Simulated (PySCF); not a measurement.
Species: C2H9FGeSi.
Atom-mapped SMILES: `[CH3:1][Si:2]([CH3:3])([F:4])[GeH3:5]` (hydrogens: H6, H7, H8 on C1; H9, H10, H11 on C3; H12, H13, H14 on Ge5)

Computed, not measured: PySCF, PBE0-D3(BJ)/def2-SVP geometry optimisation, gas phase.

**Question.** What internal coordinates does the optimisation give?

**Answer.** 
```json
{"bond": "C1–Si2, Si2–C3", "length (Å)": "1.868"}
{"bond": "Si2–F4", "length (Å)": "1.641"}
{"bond": "Si2–Ge5", "length (Å)": "2.383"}
{"bond": "C1–H6 and 5 like bonds", "length (Å)": "1.101"}
{"bond": "Ge5–H12, Ge5–H13, Ge5–H14", "length (Å)": "1.542"}
```

Bonds in one row agree within 0.01 Å and their mean is given. A selection of angles:
```json
{"angle": "Si2–C1–H6", "degrees": "110.4"}
{"angle": "Si2–C1–H7", "degrees": "111.4"}
{"angle": "H6–C1–H7", "degrees": "108.2"}
{"angle": "C1–Si2–C3", "degrees": "111.8"}
{"angle": "C1–Si2–F4", "degrees": "107.6"}
{"angle": "C1–Si2–Ge5", "degrees": "111.5"}
{"angle": "F4–Si2–Ge5", "degrees": "106.9"}
{"angle": "Si2–Ge5–H12", "degrees": "111.6"}
{"angle": "Si2–Ge5–H13", "degrees": "110.2"}
{"angle": "H12–Ge5–H13", "degrees": "107.7"}
```

Ge5 (germanium bonded to Si and 3 H) is tetrahedral (angles from 107.6° to 111.6°). Si2 (fluorine-bound silicon) is tetrahedral (angles from 106.9° to 111.8°).

Point group: near Cs, missed by 0.32 Å at most; the miss may be what the optimiser left on a soft mode. Not checked by PBE0-D3(BJ)/def2-SVP frequencies.

Hardware: one thread, Arm Neoverse N1 (aarch64), shared host. Cost: 3.0 min of wall time, 0.59 GiB resident at most. That covers the optimisation of the geometry.
